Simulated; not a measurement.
A set of 12 reactions (hydrogen abstraction), with CCSD(T)/CBS values in kJ/mol:

```
                                                reaction      ΔE
      `C[O][SbH][F]` + `[SiH3]`• → `C[O][Sb][F]`• + SiH₄  -110.8
              `[F][InH2]` + `[CH3]`• → `[F][InH]`• + CH₄  -160.6
          `[CH3][InH][SH]` + F• → `[CH3][In][SH]`• + H–F  -281.6
  `[OH][GeH]([OH])[F]` + F• → `[OH][Ge]([OH])[F]`• + H–F  -204.8
      `[F][GeH2][I]` + `[SiH3]`• → `[F][GeH][I]`• + SiH₄   -36.6
         `OB(F)F` + `F[C](F)F`• → `[O]B(F)F`• + `FC(F)F`    59.7
               `NBS` + `F[C](F)F`• → `N[B]S`• + `FC(F)F`    -8.8
`[F][GeH2][I]` + `F[C](F)F`• → `[F][GeH][I]`• + `FC(F)F`  -108.6
                    `[F][InH2]` + F• → `[F][InH]`• + H–F  -284.3
               `[NH2][GaH2]` + Cl• → `[NH2][GaH]`• + HCl   -77.9
               `OB(F)F` + `[SiH3]`• → `[O]B(F)F`• + SiH₄   132.6
    `[CH3][InH][SH]` + `[CH3]`• → `[CH3][In][SH]`• + CH₄  -157.9
```

Program: an electronic-structure code. Geometries: PBE0-D4/def2-TZVP. ΔE: electronic, gas phase. CCSD(T)/CBS is the MP2 limit (def2-TZVPP, def2-QZVPP) plus CCSD(T) − MP2 in def2-TZVPP, frozen cores. Small cases extrapolate CCSD(T) itself. Functionals use def2-TZVPP. B3LYP here is the variant with VWN-RPA as its local correlation; programs differ in this. No spin–orbit coupling; open shells (•) take unrestricted orbitals. Spin–orbit coupling would lower the free atoms: a little for Cl, F. Elements past krypton have def2 core potentials. Bonds to Ga, Ge, I, In, Sb are less sure, by a few kJ/mol each and by 10 to 20 or more in all where they break to atoms, as the def2 sets lack core-valence functions. Scalar relativity is left out up to krypton. One conformer a species, not always the lowest.

**Question.** Give the mean, mean absolute and largest difference (level minus CCSD(T)/CBS, kJ/mol) for: PBE0-D4, B3LYP-D4, ωB97M-V, B2PLYP, PBE, r2SCAN, B3LYP, HF/def2-TZVPP, SCS-MP2/def2-TZVPP, CCSD/def2-TZVPP, CCSD(T)/def2-TZVPP, HF/def2-QZVPP, MP2/def2-QZVPP, MP2/CBS(def2). (Best estimate.)

**Answer.** The program gave:
| level | mean | mean absolute | largest |
| --- | --- | --- | --- |
| PBE0-D4 | -2.1 | 5.2 | -13.7 |
| B3LYP-D4 | -6.5 | 7.8 | -17.1 |
| ωB97M-V | -3.6 | 8.6 | -15.5 |
| B2PLYP | -3.4 | 5.0 | -10.1 |
| PBE | -12.6 | 15.3 | -41.6 |
| r2SCAN | -2.4 | 5.2 | -16.6 |
| B3LYP | -7.1 | 8.5 | -17.6 |
| HF/def2-TZVPP | 27.1 | 47.7 | 112.2 |
| SCS-MP2/def2-TZVPP | 1.1 | 2.3 | 5.7 |
| CCSD/def2-TZVPP | 5.3 | 9.1 | 20.6 |
| CCSD(T)/def2-TZVPP | 3.0 | 5.3 | 13.6 |
| HF/def2-QZVPP | 26.7 | 47.3 | 110.3 |
| MP2/def2-QZVPP | -4.1 | 12.2 | 24.7 |
| MP2/CBS(def2) | -5.3 | 14.2 | -28.3 |

The largest T1 diagnostic in the set is 0.021, for `[F][InH]`• (customary mark 0.045).

CCSD(T)/CBS is a level of theory with its own doubt, and the functionals carry their triple-zeta basis error, so these figures describe this set and don't rank the functionals.

Wall-clock times of runs on species here (2 to 8 atoms): PBE0-D4/def2-TZVPP single point (24 runs), 0.15 to 5.5 s each on 2 to 4 threads; B97M-V/def2-TZVPP single point (23 runs), 0.45 to 12 s each on 2 to 4 threads; CCSD(T)/def2-TZVPP single point (24 runs), 0.25 s to 3.7 min each on 2 to 4 threads, plus one NVIDIA H100 GPU for 5 of the runs; PBE0-D4/def2-TZVP relaxation (24 runs), 0.65 to 51 s each on 2 to 4 threads; MP2/def2-QZVPP single point (10 runs), 2.9 to 25 s each on 2 to 4 threads, plus one NVIDIA H100 GPU for one of the runs; PBE0-D4/def2-TZVP vibrational analysis (23 runs), 1.2 s to 2.2 min each on 2 to 4 threads. They ran on various AMD EPYC, Arm Neoverse and Intel Xeon processors (where recorded). Some hosts and some GPUs were shared, and the program was a development build.
